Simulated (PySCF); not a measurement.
PySCF input file for C2H7BO, SMILES BOCC, B3LYP/def2-TZVP. Geometry: TPSSh-D3(BJ)/def2-SVP. The structure was generated by enumeration, and PubChem lists no compound with its InChIKey, so it may never have been made. One conformer was computed; it need not be the lowest.

```python
import numpy as np
from pyscf import gto, scf, dft, lo
from pyscf.data import radii
from pyscf.prop.polarizability import rks as pol

mol = gto.M(
    atom='''
    B     0.49667744   -0.88201761    1.54307076
    H    -0.60632108   -1.25881437    1.87613550
    H     1.50970096   -1.28708059    2.05464571
    O     0.63598559    0.02902939    0.56176737
    C    -0.47671132    0.58442750   -0.14382225
    C    -0.42537584    0.17656940   -1.60566295
    H    -1.41681799    0.25426109    0.33136946
    H    -0.40413972    1.67923676   -0.04372427
    H    -0.53026905   -0.91434731   -1.71141859
    H    -1.24282745    0.66039222   -2.16269006
    H     0.53192527    0.47822374   -2.05689936
    ''',
    basis='def2-TZVP',
    charge=0,
    spin=0,
    max_memory=1600,
    verbose=4,
)
mf = dft.RKS(mol, xc='b3lyp').density_fit(auxbasis='def2-universal-jkfit')
mf.grids.level = 3
mf.conv_tol = 1e-10
mf.max_cycle = 100
mf.kernel()
mf.analyze()

# [left out here: the lines that compute and print the populations, bond orders and multipoles]
```

Log of the run:

```
PySCF version 2.14.0

[INPUT] verbose = 4
[INPUT] num. atoms = 11
[INPUT] num. electrons = 32
[INPUT] charge = 0
[INPUT] spin (= nelec alpha-beta = 2S) = 0
[INPUT] symmetry False subgroup None
[INPUT] Mole.unit = angstrom
[INPUT] Symbol           X                Y                Z      unit          X                Y                Z       unit  Magmom
[INPUT]  1 B      0.496677440000  -0.882017610000   1.543070760000 AA    0.938584333850  -1.666771719943   2.915981127224 Bohr   0.0
[INPUT]  2 H     -0.606321080000  -1.258814370000   1.876135500000 AA   -1.145780784751  -2.378814400967   3.545382267574 Bohr   0.0
[INPUT]  3 H      1.509700960000  -1.287080590000   2.054645710000 AA    2.852921344393  -2.432229815344   3.882717674913 Bohr   0.0
[INPUT]  4 O      0.635985590000   0.029029390000   0.561767370000 AA    1.201838584270   0.054857596663   1.061586475017 Bohr   0.0
[INPUT]  5 C     -0.476711320000   0.584427500000  -0.143822250000 AA   -0.900853835280   1.104407914664  -0.271784663119 Bohr   0.0
[INPUT]  6 C     -0.425375840000   0.176569400000  -1.605662950000 AA   -0.803843837607   0.333667807979  -3.034263223861 Bohr   0.0
[INPUT]  7 H     -1.416817990000   0.254261090000   0.331369460000 AA   -2.677397969457   0.480483824233   0.626197525445 Bohr   0.0
[INPUT]  8 H     -0.404139720000   1.679236760000  -0.043724270000 AA   -0.763713386858   3.173297574702  -0.082626895297 Bohr   0.0
[INPUT]  9 H     -0.530269050000  -0.914347310000  -1.711418590000 AA   -1.002063276833  -1.727865998633  -3.234112419589 Bohr   0.0
[INPUT] 10 H     -1.242827450000   0.660392220000  -2.162690060000 AA   -2.348603500592   1.247960430594  -4.086891905719 Bohr   0.0
[INPUT] 11 H      0.531925270000   0.478223740000  -2.056899360000 AA    1.005193079035   0.903711894865  -3.886976456193 Bohr   0.0

nuclear repulsion = 117.705149211697
number of shells = 72
number of NR pGTOs = 240
number of NR cGTOs = 166
basis = def2-TZVP
ecp = {}


[settings echo left out]
init E= -180.692347478695
  HOMO = -0.359479475356677  LUMO = -0.0899584387665477  gap/eV = 7.33404
cycle= 1 E= -180.526420847659  delta_E= 0.166  |g|= 0.653  |ddm|= 2.19
  HOMO = -0.186837862007042  LUMO = 0.0219968980641561  gap/eV = 5.68268
cycle= 2 E= -180.327712947608  delta_E= 0.199  |g|= 1.21  |ddm|= 1.19
  HOMO = -0.297950637584318  LUMO = -0.0153040476290869  gap/eV = 7.69121
cycle= 3 E= -180.603475868237  delta_E= -0.276  |g|= 0.127  |ddm|= 0.863
  HOMO = -0.305355999259241  LUMO = -0.0230357643235486  gap/eV = 7.68232
cycle= 4 E= -180.606586738647  delta_E= -0.00311  |g|= 0.0441  |ddm|= 0.091
  HOMO = -0.306473447667461  LUMO = -0.0226763737678439  gap/eV = 7.72251
cycle= 5 E= -180.607021123626  delta_E= -0.000434  |g|= 0.00849  |ddm|= 0.0288
  HOMO = -0.305348753676707  LUMO = -0.0214547086713495  gap/eV = 7.72515
cycle= 6 E= -180.607038313258  delta_E= -1.72e-05  |g|= 0.00175  |ddm|= 0.00715
  HOMO = -0.305507486897802  LUMO = -0.0216749824776628  gap/eV = 7.72348
cycle= 7 E= -180.607039071853  delta_E= -7.59e-07  |g|= 0.000349  |ddm|= 0.0017
  HOMO = -0.305503001926908  LUMO = -0.0216568476178587  gap/eV = 7.72385
cycle= 8 E= -180.607039096529  delta_E= -2.47e-08  |g|= 0.000159  |ddm|= 0.00033
  HOMO = -0.305497199380323  LUMO = -0.0216514914228654  gap/eV = 7.72384
cycle= 9 E= -180.607039102653  delta_E= -6.12e-09  |g|= 2.54e-05  |ddm|= 0.000108
  HOMO = -0.30550036759178  LUMO = -0.0216544940708125  gap/eV = 7.72384
cycle= 10 E= -180.607039102798  delta_E= -1.46e-10  |g|= 4.64e-06  |ddm|= 2.35e-05
  HOMO = -0.305500111856887  LUMO = -0.0216543744836066  gap/eV = 7.72384
cycle= 11 E= -180.607039102804  delta_E= -5.68e-12  |g|= 7.27e-07  |ddm|= 3.97e-06
  HOMO = -0.305500078298575  LUMO = -0.0216544003699752  gap/eV = 7.72383
Extra cycle  E= -180.607039102804  delta_E= 5.12e-13  |g|= 8.31e-07  |ddm|= 1.29e-06
converged SCF energy = -180.607039102804
**** SCF Summaries ****
Total Energy =                        -180.607039102803583
Nuclear Repulsion Energy =             117.705149211696934
One-electron Energy =                 -476.493779649367468
Two-electron Energy =                  178.181591334866937
Two-electron Coulomb Energy =          204.330495712963625
DFT Exchange-Correlation Energy =      -26.148904378096702
HOMO-LUMO gap [eV] =                     7.723834312223723
**** MO energy ****
MO #1   energy= -19.1536576688541  occ= 2
MO #2   energy= -10.2347409367287  occ= 2
MO #3   energy= -10.1759369910846  occ= 2
MO #4   energy= -6.7611753183408   occ= 2
MO #5   energy= -1.04347302791419  occ= 2
MO #6   energy= -0.765681629076468 occ= 2
MO #7   energy= -0.638929756204622 occ= 2
MO #8   energy= -0.542996279182169 occ= 2
MO #9   energy= -0.488247976914305 occ= 2
MO #10  energy= -0.441657427801512 occ= 2
MO #11  energy= -0.437046298626338 occ= 2
MO #12  energy= -0.398999857958734 occ= 2
MO #13  energy= -0.393366042427732 occ= 2
MO #14  energy= -0.347976360170572 occ= 2
MO #15  energy= -0.329392659132506 occ= 2
[...]
MO #162 energy= 7.19834694171323   occ= 0
MO #163 energy= 14.8536782093102   occ= 0
MO #164 energy= 22.2381846156319   occ= 0
MO #165 energy= 22.3804637582565   occ= 0
MO #166 energy= 43.8093154396349   occ= 0
 ** Mulliken pop on meta-lowdin orthogonal AOs  **
 ** Mulliken pop  **
pop of  0 B 1s            1.99970
pop of  0 B 2s            0.86623
pop of  0 B 3s            0.00499
pop of  0 B 4s            0.00031
pop of  0 B 5s            0.00053
pop of  0 B 2px           0.99105
pop of  0 B 2py           0.47269
pop of  0 B 2pz           0.51090
pop of  0 B 3px           0.00852
pop of  0 B 3py           0.00756
pop of  0 B 3pz           0.00802
pop of  0 B 4px           0.00046
pop of  0 B 4py           0.00112
pop of  0 B 4pz           0.00133
pop of  0 B 3dxy          0.00115
pop of  0 B 3dyz          0.00180
pop of  0 B 3dz^2         0.00311
pop of  0 B 3dxz          0.00137
pop of  0 B 3dx2-y2       0.00261
pop of  0 B 4dxy          0.00028
pop of  0 B 4dyz          0.00007
pop of  0 B 4dz^2         0.00018
pop of  0 B 4dxz          0.00033
pop of  0 B 4dx2-y2       0.00020
pop of  0 B 4f-3          0.00024
pop of  0 B 4f-2          0.00043
pop of  0 B 4f-1          0.00032
pop of  0 B 4f+0          0.00019
pop of  0 B 4f+1          0.00004
pop of  0 B 4f+2          0.00035
pop of  0 B 4f+3          0.00005
pop of  1 H 1s            1.02047
pop of  1 H 2s            0.00302
pop of  1 H 3s            0.00100
pop of  1 H 2px           0.00110
pop of  1 H 2py           0.00020
pop of  1 H 2pz           0.00018
pop of  2 H 1s            0.99664
pop of  2 H 2s            0.00361
pop of  2 H 3s            0.00108
pop of  2 H 2px           0.00103
pop of  2 H 2py           0.00018
pop of  2 H 2pz           0.00027
pop of  3 O 1s            1.99994
pop of  3 O 2s            1.54793
pop of  3 O 3s            0.00295
pop of  3 O 4s            0.00072
pop of  3 O 5s            0.00002
pop of  3 O 2px           1.61433
pop of  3 O 2py           1.59478
pop of  3 O 2pz           1.55851
pop of  3 O 3px           0.00479
pop of  3 O 3py           0.00279
pop of  3 O 3pz           0.00290
pop of  3 O 4px           0.00018
pop of  3 O 4py           0.00027
pop of  3 O 4pz           0.00031
pop of  3 O 3dxy          0.00138
pop of  3 O 3dyz          0.00259
pop of  3 O 3dz^2         0.00106
pop of  3 O 3dxz          0.00168
pop of  3 O 3dx2-y2       0.00198
pop of  3 O 4dxy          0.00007
pop of  3 O 4dyz          0.00034
pop of  3 O 4dz^2         0.00007
pop of  3 O 4dxz          0.00009
pop of  3 O 4dx2-y2       0.00011
pop of  3 O 4f-3          0.00010
pop of  3 O 4f-2          0.00021
pop of  3 O 4f-1          0.00038
pop of  3 O 4f+0          0.00010
pop of  3 O 4f+1          0.00004
pop of  3 O 4f+2          0.00038
pop of  3 O 4f+3          0.00001
pop of  4 C 1s            1.99989
pop of  4 C 2s            0.99730
pop of  4 C 3s            0.00303
pop of  4 C 4s            0.00061
pop of  4 C 5s            0.00006
pop of  4 C 2px           0.90133
pop of  4 C 2py           1.06719
pop of  4 C 2pz           0.97395
pop of  4 C 3px           0.00551
pop of  4 C 3py           0.00323
pop of  4 C 3pz           0.00360
pop of  4 C 4px           0.00050
pop of  4 C 4py           0.00040
pop of  4 C 4pz           0.00048
pop of  4 C 3dxy          0.00184
pop of  4 C 3dyz          0.00110
pop of  4 C 3dz^2         0.00204
pop of  4 C 3dxz          0.00154
pop of  4 C 3dx2-y2       0.00231
pop of  4 C 4dxy          0.00005
pop of  4 C 4dyz          0.00015
pop of  4 C 4dz^2         0.00020
pop of  4 C 4dxz          0.00030
pop of  4 C 4dx2-y2       0.00034
pop of  4 C 4f-3          0.00072
pop of  4 C 4f-2          0.00006
pop of  4 C 4f-1          0.00038
pop of  4 C 4f+0          0.00065
pop of  4 C 4f+1          0.00007
pop of  4 C 4f+2          0.00018
pop of  4 C 4f+3          0.00009
pop of  5 C 1s            1.99988
pop of  5 C 2s            1.03160
pop of  5 C 3s            0.00240
pop of  5 C 4s            0.00089
pop of  5 C 5s            0.00003
pop of  5 C 2px           1.12738
pop of  5 C 2py           1.11843
pop of  5 C 2pz           1.02813
pop of  5 C 3px           0.00258
pop of  5 C 3py           0.00244
pop of  5 C 3pz           0.00329
pop of  5 C 4px           0.00023
pop of  5 C 4py           0.00020
pop of  5 C 4pz           0.00039
pop of  5 C 3dxy          0.00087
pop of  5 C 3dyz          0.00043
pop of  5 C 3dz^2         0.00134
pop of  5 C 3dxz          0.00070
pop of  5 C 3dx2-y2       0.00130
pop of  5 C 4dxy          0.00005
pop of  5 C 4dyz          0.00021
pop of  5 C 4dz^2         0.00014
pop of  5 C 4dxz          0.00038
pop of  5 C 4dx2-y2       0.00023
pop of  5 C 4f-3          0.00083
pop of  5 C 4f-2          0.00005
pop of  5 C 4f-1          0.00037
pop of  5 C 4f+0          0.00076
pop of  5 C 4f+1          0.00005
pop of  5 C 4f+2          0.00024
pop of  5 C 4f+3          0.00011
pop of  6 H 1s            0.89400
pop of  6 H 2s            0.00440
pop of  6 H 3s            0.00269
pop of  6 H 2px           0.00069
pop of  6 H 2py           0.00013
pop of  6 H 2pz           0.00027
pop of  7 H 1s            0.88054
pop of  7 H 2s            0.00478
pop of  7 H 3s            0.00275
pop of  7 H 2px           0.00013
pop of  7 H 2py           0.00082
pop of  7 H 2pz           0.00012
pop of  8 H 1s            0.88130
pop of  8 H 2s            0.00397
pop of  8 H 3s            0.00243
pop of  8 H 2px           0.00002
pop of  8 H 2py           0.00067
pop of  8 H 2pz           0.00004
pop of  9 H 1s            0.87913
pop of  9 H 2s            0.00387
pop of  9 H 3s            0.00234
pop of  9 H 2px           0.00038
pop of  9 H 2py           0.00013
pop of  9 H 2pz           0.00027
pop of  10 H 1s           0.87547
pop of  10 H 2s           0.00443
pop of  10 H 3s           0.00251
pop of  10 H 2px          0.00053
pop of  10 H 2py          0.00005
pop of  10 H 2pz          0.00015
 [note: PySCF takes these on meta-Lowdin orbitals]
 ** Mulliken atomic charges  **
charge of    0B =      0.11385
charge of    1H =     -0.02598
charge of    2H =     -0.00281
charge of    3O =     -0.34102
charge of    4C =      0.03089
charge of    5C =     -0.32590
charge of    6H =      0.09780
charge of    7H =      0.11086
charge of    8H =      0.11156
charge of    9H =      0.11388
charge of   10H =      0.11685
Dipole moment(X, Y, Z, Debye): -1.29451,  0.67572, -1.04014
Mulliken charges [ 0.0919 -0.041  -0.0222 -0.2465  0.0168 -0.3147  0.0841  0.0993  0.1095
  0.1067  0.1162] spin [0. 0. 0. 0. 0. 0. 0. 0. 0. 0. 0.]
lowdin charges [-0.4491  0.0354  0.039   0.3441 -0.2905 -0.3043  0.1275  0.1267  0.1225
  0.1244  0.1243] spin [0. 0. 0. 0. 0. 0. 0. 0. 0. 0. 0.]
meta_lowdin charges [ 0.1139 -0.026  -0.0028 -0.341   0.0309 -0.3259  0.0978  0.1109  0.1116
  0.1139  0.1169] spin [0. 0. 0. 0. 0. 0. 0. 0. 0. 0. 0.]
IAO charges [ 0.1457 -0.035  -0.0078 -0.3613 -0.0272 -0.4115  0.1253  0.1416  0.1409
  0.1425  0.1467] spin [0. 0. 0. 0. 0. 0. 0. 0. 0. 0. 0.]
bond order B1-H2: Mayer 0.975, Wiberg (Lowdin) 0.937
bond order B1-H3: Mayer 0.979, Wiberg (Lowdin) 0.946
bond order B1-O4: Mayer 1.366, Wiberg (Lowdin) 2.020
bond order B1-C5: Mayer 0.039, Wiberg (Lowdin) 0.275
bond order O4-C5: Mayer 0.898, Wiberg (Lowdin) 1.323
bond order O4-C6: Mayer -0.014, Wiberg (Lowdin) 0.108
bond order C5-C6: Mayer 0.987, Wiberg (Lowdin) 1.322
bond order C5-H7: Mayer 0.959, Wiberg (Lowdin) 0.861
bond order C5-H8: Mayer 0.964, Wiberg (Lowdin) 0.877
bond order C6-H9: Mayer 0.968, Wiberg (Lowdin) 0.905
bond order C6-H10: Mayer 0.965, Wiberg (Lowdin) 0.901
bond order C6-H11: Mayer 0.970, Wiberg (Lowdin) 0.905
dipole / D [-1.2945  0.6757 -1.0401] traceless quadrupole (Buckingham) / D A [[-1.3491 -0.5372 -0.5636]
 [-0.5372  1.4846  1.316 ]
 [-0.5636  1.316  -0.1355]]
ESP charges [ 0.2985 -0.1096 -0.0986 -0.3754  0.3532 -0.46   -0.0045  0.0153  0.1442
  0.105   0.132 ]
Isotropic polarizability 44.9589047158
 [note: in bohr^3; the full tensor has xx 43.30, yy 42.34, zz 49.24, xy -2.38, xz 3.46, yz -6.92]
```

Self-consistency was reached.
